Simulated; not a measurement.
A set of 12 reactions (ligand exchange), with CCSD(T)/CBS values in kJ/mol:

```tsv
reaction	ΔE
`[SiH3]N[SiH]1CO1` + HCl → `Cl[SiH]1CO1` + `N[SiH3]`	-17.9
`[SH][Mg][SH]` + HCl → `[SH][Mg][Cl]` + H₂S	-66.1
`[AlH2][O][SiH3]` + `[CH2]1[NH][AlH]1` → `[SiH3][N]1[CH2][AlH]1` + `[OH][AlH2]`	36.7
`[SiH3]O[SiH](Cl)Cl` + CH₃SH → `CS[SiH](Cl)Cl` + `O[SiH3]`	63.1
`C=C=C[SiH2]C` + `C=CS` → `C=CS[SiH2]C` + `C=C=C`	-44.3
`CC1=[C]([AlH2])C1` + `C[Si](O)(F)Cl` → `C[Si](F)(Cl)[O][AlH2]` + `CC1=CC1`	-121.3
`O[SiH2]O[SiH]1C=C1` + `C[SiH](N)O` → `C[SiH](O)N[SiH2]O` + `O[SiH]1C=C1`	43.7
`Cl[SiH2]I` + `C=CNC` → `C=CN(C)[SiH2]Cl` + HI	9.8
`C[O][Al]([NH2])[SiH3]` + `C=NCS` → `C=NCS[SiH3]` + `C[O][AlH][NH2]`	-49.4
`C=C=C[SiH](C)F` + `N[SiH](O)O` → `C[SiH](F)N[SiH](O)O` + `C=C=C`	-59.7
`O[SiH2][SiH2][GeH3]` + `CN[SiH2]F` → `C[N]([GeH3])[SiH2]F` + `O[SiH2][SiH3]`	17.1
`C#C[SiH2][SiH2]C` + `BS` → `BS[SiH2]C` + `C#C[SiH3]`	-54.0
```

Program: an electronic-structure code. Geometries: PBE0-D4/def2-TZVP. ΔE: electronic, gas phase. CCSD(T)/CBS adds triple-zeta CCSD(T) − MP2 to the extrapolated MP2 energy (def2 sets, frozen cores). This one scheme is used for every species. Functionals use def2-TZVPP. B3LYP here is the variant with VWN-RPA as its local correlation; programs differ in this. Elements past krypton have def2 core potentials. For Ge, I, Mg outer-core shells are correlated without core-valence functions, which leaves a few kJ/mol of doubt a bond. Scalar relativity is left out up to krypton. Each species was taken in one conformer, which may not be the lowest.

(1) Give the mean, mean absolute and largest difference (level minus CCSD(T)/CBS, kJ/mol) for: PBE-D4, r2SCAN-D4, B3LYP-D4, ωB97X-V, B2PLYP, PBE, r2SCAN, PBE0, B3LYP, MP2/def2-TZVPP, SCS-MP2/def2-TZVPP, CCSD/def2-TZVPP, MP2/def2-QZVPP, HF/CBS(def2). (Best estimate.)

The largest T1 diagnostic in the set is 0.015, for `BS` (customary mark 0.02).

CCSD(T)/CBS is a level of theory with its own doubt, and the functionals carry their triple-zeta basis error, so these figures describe this set and don't rank the functionals.

Results:

(1) Computed: 
```tsv
level	mean	mean absolute	largest
PBE-D4	2.9	9.6	-17.0
r2SCAN-D4	1.2	3.5	7.4
B3LYP-D4	0.8	1.8	4.9
ωB97X-V	0.2	1.6	3.5
B2PLYP	0.8	2.0	5.0
PBE	4.4	10.3	16.2
r2SCAN	1.5	3.8	-8.1
PBE0	3.6	7.0	14.5
B3LYP	3.2	5.0	8.0
MP2/def2-TZVPP	-2.5	3.5	-8.9
SCS-MP2/def2-TZVPP	-1.7	3.7	-10.7
CCSD/def2-TZVPP	0.7	3.4	9.2
MP2/def2-QZVPP	-2.5	3.0	-11.2
HF/CBS(def2)	1.6	10.6	30.4
```

Wall-clock times of runs on species here (2 to 15 atoms): PBE-D4/def2-TZVPP single point (46 runs), 0.2 to 10 s each on 2 to 4 threads, plus one NVIDIA H100 GPU for 3 of the runs; r2SCAN-D4/def2-TZVPP single point (46 runs), 0.45 to 16 s each on 2 to 4 threads, plus one NVIDIA H100 GPU for 3 of the runs; MP2/def2-QZVPP single point (34 runs), 2.6 to 35 s each on 2 to 4 threads, plus one NVIDIA H100 GPU for 5 of the runs; PBE0-D4/def2-TZVP vibrational analysis (34 runs), 1.5 s to 8.4 min each on 2 to 4 threads, plus one NVIDIA H100 GPU for 2 of the runs. They ran on various AMD EPYC, Arm Neoverse and Intel Xeon processors (where recorded). Some hosts and some GPUs were shared with other jobs. The program was a development build.
